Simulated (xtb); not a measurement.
xtb input:

```bash
xtb mol.xyz --gfn 2 --ohess tight --chrg 0 --uhf 0
```
mol.xyz:
```
18

C      2.73009666     0.12705619    -0.02138383
C      1.46114304    -0.36906650     0.47577370
C      0.28501581     0.31595907    -0.18460120
C     -1.07025342    -0.26713288     0.30212897
C     -2.27331864     0.43243579    -0.40218212
O     -3.50827343    -0.10076053     0.08853468
H      2.83908777     0.07013964    -1.09428517
H      3.58564084    -0.31661907     0.48639928
H      2.84957628     1.24487519     0.22695111
H      1.35019087    -0.29761538     1.53864533
H      1.42083573    -1.49914037     0.23042182
H      0.28536840     0.15435468    -1.33410114
H      0.29241150     1.33598761    -0.00419496
H     -1.15882468    -0.19106873     1.37299702
H     -1.15628128    -1.32800848     0.07892280
H     -2.25809533     0.32146149    -1.42543976
H     -2.29743648     1.52847362    -0.12421241
H     -3.44829791    -1.11494358    -0.10449289
```

Q: What final total energy does it print?

A: -20.88721 Eh (GFN2-xTB).
